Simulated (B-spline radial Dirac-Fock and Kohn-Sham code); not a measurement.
Core and valence levels of No⁵²⁺

System: No⁵²⁺ in the configuration [Kr] 4d10 4f4; nuclear rms radius 5.8989 fm (A = 259).

Input file task.json (cfg lists n, l and occupation; rrms is the nuclear radius in fm):

```json
{"items": [{
  "Z": 102,
  "q": 52,
  "cfg": [[1, 0, 2], [2, 0, 2], [2, 1, 6], [3, 0, 2], [3, 1, 6], [3, 2, 10], [4, 0, 2], [4, 1, 6], [4, 2, 10], [4, 3, 4]],
  "A": 259,
  "rrms": 5.8989,
  "do": ["binding"]
}]}
```

Launch: `python xray_run.py task.json out`

These are calculated numbers from a radial atomic solver; the model is Dirac-Fock (average of configuration) total-energy differences with a finite nucleus, the Breit interaction including its frequency dependence, and self-energy and vacuum-polarisation corrections. No correlation. Energies are counted from the vacuum level.

All terms are in eV, carry their sign (relaxation lowers the binding energy) and add up to the binding energy; ⟨r⟩ is the mean radius of the orbital in the initial state.

| subshell | −ε (Koopmans) | relaxation | Breit | self-energy | vacuum polarisation | binding energy | ⟨r⟩ (bohr) |
| --- | --- | --- | --- | --- | --- | --- | --- |
| K | 152919.1 | -84.39 | -693.98 | -527.53 | 155.30 | 151768.5 | 0.012 |
| L1 | 31984.3 | -38.66 | -92.86 | -93.24 | 27.03 | 31786.6 | 0.048 |
| L2 | 31021.4 | -45.23 | -153.27 | -13.78 | 4.71 | 30813.8 | 0.038 |
| L3 | 24527.2 | -36.90 | -75.11 | -8.79 | -0.72 | 24405.7 | 0.050 |
| M1 | 10238.7 | -13.46 | -20.43 | -22.21 | 6.53 | 10189.1 | 0.125 |
| M2 | 9800.6 | -14.99 | -33.28 | -3.96 | 1.28 | 9749.7 | 0.116 |
| M3 | 8230.1 | -11.77 | -15.80 | -2.57 | -0.22 | 8199.7 | 0.136 |
| M4 | 7565.1 | -14.77 | -14.48 | 1.15 | -0.25 | 7536.8 | 0.117 |
| M5 | 7269.6 | -13.70 | -9.95 | 0.44 | -0.23 | 7246.1 | 0.123 |
| N1 | 4397.0 | -2.58 | -6.28 | -6.84 | 2.02 | 4383.3 | 0.259 |
| N2 | 4192.5 | -2.81 | -9.94 | -1.19 | 0.41 | 4178.9 | 0.255 |
| N3 | 3705.5 | -2.05 | -4.53 | -0.80 | -0.07 | 3698.1 | 0.286 |
| N4 | 3389.1 | -2.38 | -3.98 | 0.32 | -0.07 | 3382.9 | 0.275 |
| N5 | 3298.5 | -2.13 | -2.64 | 0.11 | -0.07 | 3293.8 | 0.284 |
| N6,7 | 2919.0 | -2.69 | -0.90 | 0.27 | -0.05 | 2915.6 | 0.261 |

For the deepest level, K (1s), the Breit terms make up -0.457 % of the binding energy, QED -0.245 % and orbital relaxation -0.056 %.

Going to the tabulated ground configuration of the next ion removes an electron from N6,7 (4f), computed at 2915.6 eV. NIST lists 2860 ± 150 eV as the ionisation energy of this species (theoretical), -55.60 eV from the computed value, within the stated uncertainty.
